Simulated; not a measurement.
The numbers below are computed, except where a source is named.
Species: Se4+. Configuration: [Ar] 3d10 4s2.

Code: a radial shooting solver on a logarithmic mesh with Libxc functionals. Model: scalar-relativistic Kohn-Sham, PBE, spin-unpolarised, spherical densities, finite nucleus; Fermi nuclear charge, rms radius 4.14 fm.

Energy parts (eV):
total: -66017.949
kinetic: 67370.435
electron-nucleus: -157612.804
Hartree: 26575.555
exchange-correlation: -2351.135

Orbitals (lengths in bohr, moments of r in powers of bohr; r(max) is where P^2 peaks; r(90%) holds 90 % of the orbital's charge):
| orbital | occ. | eigenvalue (eV) | <r> | r(max) | <r^2> | r(90%) |
|---|---|---|---|---|---|---|
| 1s | 2 | -12557.78 | 0.04408 | 0.02880 | 0.002616 | 0.0788 |
| 2s | 2 | -1659.122 | 0.1959 | 0.1644 | 0.04526 | 0.303 |
| 2p | 6 | -1465.670 | 0.1711 | 0.1317 | 0.03584 | 0.279 |
| 3s | 2 | -264.9083 | 0.5735 | 0.5021 | 0.3785 | 0.855 |
| 3p | 6 | -204.3498 | 0.5885 | 0.5001 | 0.4060 | 0.900 |
| 3d | 10 | -104.3017 | 0.6236 | 0.4521 | 0.4830 | 1.03 |
| 4s | 2 | -61.7227 | 1.590 | 1.419 | 2.851 | 2.31 |

The highest occupied level is 4s at -61.723 eV. Summed over all electrons, <r^2> = 14.04 bohr^2, which gives a Langevin (diamagnetic) susceptibility term of -11.1 x 10^-6 cm^3/mol. For comparison, the ionisation energy in NIST's Atomic Spectra Database is 68.3 eV (semi-empirical). In exact Kohn-Sham theory the highest level is minus the ionisation energy, but local and semilocal functionals leave it too shallow, through self-interaction and a potential that decays too fast; potentials with the right tail come closer. The electron density at the nucleus is 4.03e+04 e/bohr^3 (large components only).

Cost: the run behind this needed 0.07 s of wall time on one thread (processor not recorded).
